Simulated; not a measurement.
Gas-phase electronic energies from the program, PBE0-D4/def2-TZVP geometries. CCSD(T)/CBS adds triple-zeta CCSD(T) − MP2 to the extrapolated MP2 energy (def2 sets, frozen cores). This one scheme is used for every species. Functionals use def2-TZVPP. B3LYP here is the variant with VWN-RPA as its local correlation; programs differ in this. For Ga outer-core shells are correlated without core-valence functions, which leaves a few kJ/mol of doubt a bond. Scalar relativity is left out up to krypton.

Reaction (hydrogenolysis of a Ga–Si bond): `[CH3][Ga]([F])[SiH3]` + H₂ → `[CH3][GaH][F]` + SiH₄

`[CH3][Ga]([F])[SiH3]`:

```xyz
10

C    -1.791    0.637    0.652
Ga   -0.377   -0.525   -0.041
F    -0.931   -2.182   -0.338
Si    1.949   -0.196   -0.578
H    -2.770    0.222    0.407
H    -1.711    1.649    0.249
H    -1.708    0.704    1.740
H     2.653   -1.484   -0.802
H     2.057    0.633   -1.811
H     2.629    0.542    0.522
```

H₂:

```xyz
2

H     0.078    0.186   -0.314
H    -0.078   -0.186    0.314
```

`[CH3][GaH][F]`:

```xyz
7

C    -0.352    0.622    0.597
Ga    0.368   -0.577   -0.761
F     1.010   -2.092   -0.118
H    -1.416    0.411    0.740
H     0.154    0.457    1.549
H    -0.253    1.668    0.306
H     0.489   -0.490   -2.313
```

SiH₄:

Z-matrix (Å, degrees):
```
Si
H 1 1.485
H 1 1.485 2 109.5
H 1 1.485 2 109.5 3 -120.0
H 1 1.485 2 109.5 3 120.0
```

| level | ΔE (kJ/mol) |
| --- | --- |
| LDA (SPW92) | 6.1 |
| ωB97M-V | -4.7 |
| B2PLYP | -6.3 |
| B3LYP | -7.2 |
| LC-ωPBE | -6.7 |
| CCSD(T)/def2-SVP | -11.4 |
| SCS-MP2/def2-TZVPP | -9.1 |
| MP2/def2-QZVPP | -0.5 |

Task: What does CCSD(T)/CBS give? (Best estimate.)

Result: the program gave: +1.0 kJ/mol. The listed levels differ from it by 5.1, -5.7, -7.3, -8.2, -7.7, -12.4, -10.1, -1.5 kJ/mol.

Largest T1 diagnostic among the species: 0.014.

At CCSD(T), def2-SVP lies −12.4 kJ/mol from the extrapolated value and def2-TZVPP −4.2 kJ/mol. Leaving LDA and LC-ωPBE aside and taking each functional with its dispersion term where it has one, the values, not all of them listed here, spread over 20.7 kJ/mol, from CAM-B3LYP-D4 to revPBE-D4. The D4 term adds +7.6 kJ/mol with B3LYP and +4.3 kJ/mol with PBE0; it sums over pairs of atoms, weighted by their polarisabilities, and B3LYP, whose exchange is more repulsive, gets the larger term.

CCSD(T)/CBS has its own doubt, a few kJ/mol and more with outer-core shells, so smaller differences from it don't rank the levels.

Wall times of runs on species here (2 to 10 atoms): CCSD(T)/def2-SVP single point (4 runs), 0.1 to 6 s each; revPBE-D4/def2-TZVPP single point (4 runs), 0.1 to 2.1 s each; CAM-B3LYP-D4/def2-TZVPP single point (4 runs), 0.1 to 3.6 s each; wB97M-V/def2-TZVPP single point (4 runs), 0.15 to 12 s each; PBE0-D4/def2-TZVP relaxation (4 runs), 0.15 to 19 s each; PBE0-D4/def2-TZVP vibrational analysis (4 runs), 0.15 s to 2.2 min each. They ran on 2 to 4 threads (processor not recorded). The program was a development build.
